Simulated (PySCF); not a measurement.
Labels have come off several samples. The candidates:

A. SMILES Cc1cccc(C)c1C
B. SMILES FC(F)(F)C[NH+]1[BH2-][NH2+][BH2-]1
C. `InChI=1S/C9H12/c1-3-9-7-5-4-6-8(9)2/h4-7H,3H2,1-2H3`

Spectrum 1. $^{13}$C{$^{1}$H} NMR (computed): δ 129.6 (C), 55.9 (CH2).

Spectrum 2. $^{13}$C{$^{1}$H} NMR (computed): δ 148.2 (C), 140.4 (C), 135.7 (CH), 134.5 (CH), 132.1 (CH), 131.6 (CH), 30.0 (CH2), 21.5 (CH3), 17.8 (CH3).

Spectrum 3. $^{13}$C{$^{1}$H} NMR (computed): δ 140.8 (C), 139.8 (C), 133.2 (CH), 130.8 (CH), 23.0 (CH3), 16.8 (CH3).

Theoretical values (PySCF): NMR shieldings at PBE0/pcSseg-1/GIAO, geometry from PBE0-D3(BJ)/def2-SVP. One computed conformer, fast rotation and ring inversion assumed for equivalent nuclei, gas phase, relativity neglected.

Referencing at the same level of theory: $^{13}$C (σref 184.41) vs TMS. Splittings of carbon signals by F and P are missing where no couplings were computed. Carbons bonded to boron are broad in practice. Shifts are as computed. Against solution values, carbons near 30 ppm lie about +2 ppm off and those near 130 ppm about +5 ppm. Of 1211 compounds with measured shifts, 218 miss one by over three times the rms of a fit or turn the order of signals round; such compounds aren't used in these exercises.

Which spectrum belongs to which compound?

Results:

1–B, 2–C, 3–A.

- Spectrum 1 (B): 2 $^{13}$C signals; δC 129.6 is a CF3 carbon; δC 55.9 is an sp3 CH2 bonded to N.
- Spectrum 2 (C): 9 $^{13}$C signals; δC 135.7 is an aromatic CH; δC 134.5 is an aromatic CH.
- Spectrum 3 (A): 6 $^{13}$C signals; δC 133.2 is an aromatic CH; δC 130.8 is an aromatic CH.

Timing: 3 timed runs behind this (PBE0/pcSseg-1 NMR shielding; inputs of 18 to 21 atoms) took 36 to 42 s of wall time each, on one thread of Arm Neoverse V1 (where recorded). Some hosts were shared with other jobs.
